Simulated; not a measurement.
# A geometry optimisation of C3H7AlClN with B3LYP/def2-SVP

The starting geometry of this gas-phase singlet was optimised with GFN2-xTB.

```xyz
13

C    -1.5149   -0.6035    1.0517
C    -0.1143   -0.8495    0.8080
C     2.1471   -0.1285    1.1861
Al   -0.7789    1.3058    1.4836
Cl    0.4165   -2.1585   -0.1886
N     0.7180    0.0239    1.2649
H    -1.7704   -0.8714    2.0851
H    -2.1716   -1.1607    0.3879
H     2.4595   -0.4039    0.1759
H     2.4882   -0.9019    1.8791
H     2.6012    0.8204    1.4623
H    -1.0081    1.7329    2.9523
H    -0.5592    2.3383    0.3602
```

**Question.** Predict what it relaxes into with B3LYP/def2-SVP.

**Answer.** It keeps its bonds.

The energy falls by 0.22 eV over 35 steps:

| step | E − E(last) (eV) |
| --- | --- |
| 1 | 0.216 |
| 5 | 0.031 |
| 9 | 0.016 |
| 12 | 0.014 |
| 16 | 0.013 |
| 20 | 0.011 |
| 24 | 0.006 |
| 27 | 0.002 |
| 31 | 0.000 |
| 35 | 0.000 |

Final geometry (Å):

```csv
atom,x (Å),y (Å),z (Å)
C,-1.5267,-0.5281,0.9778
C,-0.1047,-0.9061,0.8025
C,2.1876,-0.0881,1.1148
Al,-0.8019,1.2422,1.6987
Cl,0.3991,-2.4705,0.1453
N,0.7442,-0.0127,1.1630
H,-2.0373,-1.2266,1.6615
H,-2.0623,-0.5508,0.0143
H,2.5383,-1.0490,0.7120
H,2.5890,0.0539,2.1306
H,2.5697,0.7344,0.4898
H,-0.7764,1.4460,3.2780
H,-0.8055,2.4989,0.7203
```

No frequencies were run, so the end isn't proven a minimum. Run with an electronic-structure code, 4.3 min on 2 threads of Intel(R) Xeon(R) Processor @ 2.70GHz, with other jobs on the host.
